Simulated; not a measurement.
Consider the cleavage of the B–Ga bond: `C[N](C)[GaH][BH]Br` + CH₃OH → `COBBr` + `C[N](C)[GaH2]`.

Program: an electronic-structure code. Geometries: PBE0-D4/def2-TZVP. ΔE: electronic, gas phase. CCSD(T)/CBS adds triple-zeta CCSD(T) − MP2 to the extrapolated MP2 energy (def2 sets, frozen cores). This one scheme is used for every species. Functionals use def2-TZVPP. B3LYP here is the variant with VWN-RPA as its local correlation; programs differ in this. HSE06 is defined as in plane-wave codes. For Br, Ga outer-core shells are correlated without core-valence functions, which leaves a few kJ/mol of doubt a bond. Scalar relativity is left out up to krypton. One conformer a species, not always the lowest.

`C[N](C)[GaH][BH]Br`:

Z-matrix (Å, degrees):
```
C
N 1 1.440
H 1 1.100 2 111.5
H 1 1.091 2 110.7 3 -120.3
H 1 1.100 2 111.5 3 119.4
C 2 1.440 1 112.6 3 -59.7
Ga 2 1.829 1 123.2 3 120.4
H 6 1.091 2 110.9 1 -180.0
H 6 1.100 2 111.5 1 -59.7
H 6 1.100 2 111.5 1 59.7
B 7 2.092 2 117.4 1 179.8
H 7 1.567 2 113.5 1 -0.1
Br 11 1.906 7 119.5 2 -179.5
H 11 1.194 7 126.9 2 0.4
```

CH₃OH:

```xyz
6

C    -0.330   -0.057    0.120
O     0.721    0.646   -0.501
H    -1.211    0.586    0.083
H    -0.118   -0.282    1.173
H    -0.570   -0.994   -0.397
H     1.509    0.100   -0.478
```

`COBBr`:

Z-matrix (Å, degrees):
```
C
O 1 1.418
H 1 1.091 2 108.6
H 1 1.093 2 111.4 3 120.8
H 1 1.091 2 108.5 3 -118.4
B 2 1.331 1 121.9 3 -120.3
Br 6 1.919 2 118.2 1 180.0
H 6 1.195 2 123.2 1 -0.0
```

`C[N](C)[GaH2]`:

Z-matrix (Å, degrees):
```
C
N 1 1.440
H 1 1.092 2 110.8
H 1 1.100 2 111.5 3 120.2
H 1 1.100 2 111.5 3 -120.2
C 2 1.440 1 112.9 3 180.0
Ga 2 1.820 1 123.6 3 -0.0
H 6 1.092 2 110.8 1 180.0
H 6 1.100 2 111.6 1 59.8
H 6 1.100 2 111.6 1 -59.8
H 7 1.561 2 116.1 1 -180.0
H 7 1.561 2 116.1 1 0.0
```

```
             level  ΔE (kJ/mol)  difference from CCSD(T)/CBS
       LDA (SPW92)       -167.5                        -12.2
            PBE-D4       -152.5                          2.8
         revPBE-D4       -152.5                          2.8
           BLYP-D4       -161.5                         -6.2
         r2SCAN-D4       -163.7                         -8.4
           PBE0-D4       -157.6                         -2.3
          B3LYP-D4       -165.4                        -10.1
        r2SCANh-D4       -164.7                         -9.4
        r2SCAN0-D4       -166.0                        -10.7
          HSE06-D4       -157.3                         -2.0
          BHLYP-D4       -169.6                        -14.3
      CAM-B3LYP-D4       -174.3                        -19.0
           ωB97M-V       -168.1                        -12.8
            B2PLYP       -167.5                        -12.2
          PBE-QIDH       -163.2                         -7.9
               PBE       -153.9                          1.4
            revPBE       -149.8                          5.5
              BLYP       -163.2                         -7.9
            r2SCAN       -164.2                         -8.9
              PBE0       -159.1                         -3.8
             B3LYP       -167.7                        -12.4
           r2SCANh       -165.4                        -10.1
           r2SCAN0       -166.7                        -11.4
             BHLYP       -174.2                        -18.9
         CAM-B3LYP       -176.2                        -20.9
           LC-ωPBE       -166.9                        -11.6
RPA@PBE/def2-TZVPP       -154.8                          0.5
       HF/def2-SVP       -189.6                        -34.3
     CCSD/def2-SVP       -182.8                        -27.5
  CCSD(T)/def2-SVP       -182.1                        -26.8
     HF/def2-TZVPP       -179.0                        -23.7
    MP2/def2-TZVPP       -164.6                         -9.3
SCS-MP2/def2-TZVPP       -165.5                        -10.2
   CCSD/def2-TZVPP       -161.0                         -5.7
CCSD(T)/def2-TZVPP       -159.0                         -3.7
     HF/def2-QZVPP       -180.6                        -25.3
    MP2/def2-QZVPP       -163.0                         -7.7
SCS-MP2/def2-QZVPP       -164.4                         -9.1
      HF/CBS(def2)       -180.8                        -25.5
    CCSD/CBS(def2)       -157.3                         -2.0
       CCSD(T)/CBS       -155.3                            0
```

Largest T1 diagnostic among the species: 0.015.

From BLYP to BHLYP (50 % exact exchange), in def2-TZVPP and without D4, ΔE moves by −11.0 kJ/mol. Leaving LDA and LC-ωPBE aside and taking each functional with its dispersion term where it has one, the values spread over 21.8 kJ/mol, from CAM-B3LYP-D4 to PBE-D4. LDA lies −13.5 kJ/mol from PBE without D4. In def2-TZVPP, CCSD(T) changes the Hartree–Fock value by +20.0 kJ/mol (the triples alone add +2.0 kJ/mol) and MP2 changes it by +14.4 kJ/mol.

CCSD(T)/CBS has its own doubt, a few kJ/mol and more with outer-core shells, so smaller differences from it don't rank the levels.

Wall-clock times of runs on species here (6 to 14 atoms): revPBE-D4/def2-TZVPP single point (4 runs), 1 to 3.3 s each on 2 to 4 threads, plus one NVIDIA H100 GPU for one of the runs; BHLYP-D4/def2-TZVPP single point (4 runs), 1.3 to 8 s each on 2 to 4 threads, plus one NVIDIA H100 GPU for one of the runs; r2SCAN-D4/def2-TZVPP single point (4 runs), 2.1 to 5.5 s each on 2 to 4 threads, plus one NVIDIA H100 GPU for one of the runs; CCSD(T)/def2-SVP single point (4 runs), 0.55 to 8 s each on 2 to 4 threads, plus one NVIDIA H100 GPU for one of the runs; MP2/def2-QZVPP single point (2 runs), 9 s each on 2 threads, plus one NVIDIA H100 GPU for one of the runs; PBE0-D4/def2-TZVP vibrational analysis (4 runs), 29 s to 3.4 min each on 2 to 4 threads, plus one NVIDIA H100 GPU for one of the runs. They ran on AMD EPYC 7R13 or Arm Neoverse V1 (where recorded). Some hosts and some GPUs were shared, so the times are rough. The program was a development build.
